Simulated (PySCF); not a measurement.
Molfile (atoms numbered from 1):
```
C5H13PSe
     RDKit          3D

 20 19  0  0  0  0  0  0  0  0999 V2000
   -1.8553   -1.9575   -0.2313 C   0  0  0  0  0  0  0  0  0  0  0  0
   -1.5763   -0.5396    0.2403 C   0  0  0  0  0  0  0  0  0  0  0  0
   -0.3465    0.1258   -0.3788 C   0  0  1  0  0  0  0  0  0  0  0  0
   -0.1732    1.5554    0.1190 C   0  0  0  0  0  0  0  0  0  0  0  0
    1.1807   -0.8616   -0.0328 P   0  0  1  0  0  5  0  0  0  0  0  0
    2.5458    0.0207   -0.8562 C   0  0  0  0  0  0  0  0  0  0  0  0
    1.5201   -1.3258    1.9857 Se  0  0  0  0  0  2  0  0  0  0  0  0
   -1.8935   -2.0242   -1.3311 H   0  0  0  0  0  0  0  0  0  0  0  0
   -1.0890   -2.6602    0.1308 H   0  0  0  0  0  0  0  0  0  0  0  0
   -2.8218   -2.3123    0.1557 H   0  0  0  0  0  0  0  0  0  0  0  0
   -1.4497   -0.5343    1.3367 H   0  0  0  0  0  0  0  0  0  0  0  0
   -2.4423    0.1083    0.0211 H   0  0  0  0  0  0  0  0  0  0  0  0
   -0.4410    0.1162   -1.4815 H   0  0  0  0  0  0  0  0  0  0  0  0
    0.0510    1.5618    1.1974 H   0  0  0  0  0  0  0  0  0  0  0  0
   -1.1041    2.1221   -0.0375 H   0  0  0  0  0  0  0  0  0  0  0  0
    0.6327    2.0900   -0.4039 H   0  0  0  0  0  0  0  0  0  0  0  0
    1.0161   -1.9836   -0.8922 H   0  0  0  0  0  0  0  0  0  0  0  0
    2.2805    0.2892   -1.8903 H   0  0  0  0  0  0  0  0  0  0  0  0
    3.4274   -0.6345   -0.8529 H   0  0  0  0  0  0  0  0  0  0  0  0
    2.7832    0.9235   -0.2772 H   0  0  0  0  0  0  0  0  0  0  0  0
  1  2  1  0
  2  3  1  0
  3  4  1  0
  3  5  1  0
  5  6  1  0
  5  7  2  0
  1  8  1  0
  1  9  1  0
  1 10  1  0
  2 11  1  0
  2 12  1  0
  3 13  1  6
  4 14  1  0
  4 15  1  0
  4 16  1  0
  5 17  1  6
  6 18  1  0
  6 19  1  0
  6 20  1  0
M  END
```

Geometry: PBE0-D3(BJ)/def2-SVP; GIAO shifts from PySCF 2.14.0 with density-fitted response routines, gas phase, non-relativistic, averaged over equivalent atoms.

At wB97X-D/pcSseg-1 (215 basis functions, 61 s wall time on 1 thread of an Arm Neoverse V2, shared host):
| atoms | δ (ppm) |
| --- | --- |
| C3 | 37.9 |
| C2 | 27.1 |
| C6 | 19.6 |
| C4 | 13.8 |
| C1 | 13.4 |
| P5 | 1.7 |
| Se7 | -562.8 |
| H17 | 6.64 |
| H11 | 1.91 |
| H18/H19/H20 | 1.46 |
| H12 | 1.18 |
| H13 | 1.12 |
| H14/H15/H16 | 1.02 |
| H8/H9/H10 | 1.02 |

Chemical shifts δ = σref − σ; TMS for 13C (σ = 184.54 ppm), 1H (σ = 31.38 ppm); H3PO4 for 31P (σ = 307.18 ppm); 77Se (σ = 1763.06 ppm) vs Me2Se, all at this level.

**Question.** What do these become at PBE0/pcSseg-1?

**Answer.** 
```csv
atoms,δ at PBE0/pcSseg-1,change
C3,39.0,+1.1
C2,27.7,+0.6
C6,19.6,+0.0
C4,13.5,-0.3
C1,13.2,-0.2
P5,-0.2,-1.9
Se7,-564.7,-1.9
H17,6.96,+0.32
H11,1.97,+0.06
H18/H19/H20,1.50,+0.04
H12,1.21,+0.03
H13,1.22,+0.10
H14/H15/H16,1.02,+0.00
H8/H9/H10,1.02,+0.00
```

Referencing at the same level of theory: TMS for 13C (184.41 ppm) and 1H (31.27 ppm); 31P (310.13 ppm) against H3PO4; Me2Se for 77Se (1769.71 ppm).

The largest change is at Se7 (selenium bonded to P). Cost: 215 basis functions, 59 s wall time on 1 thread of an Arm Neoverse V2, shared host. The order of the carbon signals is the same at both levels.

Relativistic effects, spin–orbit coupling among them, are left out; they matter for Se and for the light atoms bonded to it. Experimental scales use liquid or dissolved standards, which lie at an offset from isolated H3PO4.
